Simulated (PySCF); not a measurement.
## Which method gave which barrier?

Saddle point of CH$_{4}$O$_{2}$Si, singlet (SiH₄ + CO₂ → CH₄O₂Si ([O][CH][O][SiH3]); bonds formed: Si1–O6, H2–C7; bonds broken: Si1–H2), PBE0-D4/def2-TZVP structure:

Si1  (-0.567, -0.510, -0.523)
H2  (0.801, 0.433, -0.450)
H3  (-0.257, -0.648, -1.985)
H4  (-1.866, 0.192, -0.468)
H5  (-0.455, -1.875, 0.028)
O6  (-0.191, 0.206, 1.372)
C7  (0.803, 0.761, 0.903)
O8  (1.732, 1.442, 1.124)
(Å)

PySCF 2.14 with density fitting (its default auxiliary sets; JK sets also for MP2 and CCSD(T)); basis: def2-TZVPP, with def2-QZVPP for the basis limit; cores frozen in the correlated methods. Extrapolation: Hartree–Fock as exp(−7.88 √X), correlation as X^−2.97. Four methods, as single points on the PBE0-D4 structures, gave these electronic barriers from the start structure: 1.554, 1.668, 1.953, 2.589 eV.

(1) The methods were, in alphabetical order, CCSD(T), HF, PBE-D4, r2SCAN-D4. Which gave which? (A judgement: the text doesn't fix the answer.)

T1 diagnostic: at most 0.020.

## Answers

(1) Computed: PBE-D4 1.554; r2SCAN-D4 1.668; CCSD(T) 1.953; HF 2.589 eV. For comparison, CCSD(T) at an estimated basis limit (MP2 extrapolated from triple and quadruple zeta, plus CCSD(T) − MP2 in triple zeta) gives 1.882 eV.

Labels in which every atom is bracketed show which atoms are joined, not bond orders.

For scale, one of the runs: CCSD(T)/def2-TZVPP, 191 basis functions, launched by `OMP_NUM_THREADS=4 python run.py`. The run took 5.6 min on 4 CPU threads of an Arm Neoverse V2 (shared host), with 2.2 GiB of host memory at its peak.
